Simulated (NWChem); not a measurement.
Molecule: CH$_{3}$BO; SMILES of its parts B.[C-]#[O+]

```xyz
6

B      0.0000     0.0000    -1.3365
H      0.8349     0.8349    -1.6440
H      0.3056    -1.1406    -1.6440
H     -1.1406     0.3056    -1.6440
O      0.0000     0.0000     1.3147
C      0.0000     0.0000     0.1828
```
Atoms are numbered in this order, from 1.

Program: NWChem. Geometry: optimised at PBE0/def2-SVP. Total energies compare along this basis series because the functional is fixed.

```json
[
 {"level": "Hartree-Fock/pcseg-1", "basis functions": "57", "energy (Ha)": "-139.1004", "highest occupied level (eV)": "-12.85", "orbital gap (eV)": "15.44", "dipole (D)": "1.66"},
 {"level": "Hartree-Fock/aug-pcseg-1", "basis functions": "96", "energy (Ha)": "-139.1107", "highest occupied level (eV)": "-12.79", "orbital gap (eV)": "13.66", "dipole (D)": "1.69"},
 {"level": "Hartree-Fock/pcseg-2", "basis functions": "132", "energy (Ha)": "-139.1879", "highest occupied level (eV)": "-12.80", "orbital gap (eV)": "15.39", "dipole (D)": "1.66"},
 {"level": "Hartree-Fock/STO-3G", "basis functions": "18", "energy (Ha)": "-137.3224", "highest occupied level (eV)": "-10.94", "orbital gap (eV)": "16.47", "dipole (D)": "2.87"},
 {"level": "Hartree-Fock/def2-SVP", "basis functions": "57", "energy (Ha)": "-139.0284", "highest occupied level (eV)": "-12.78", "orbital gap (eV)": "15.47", "dipole (D)": "1.78"}
]
```
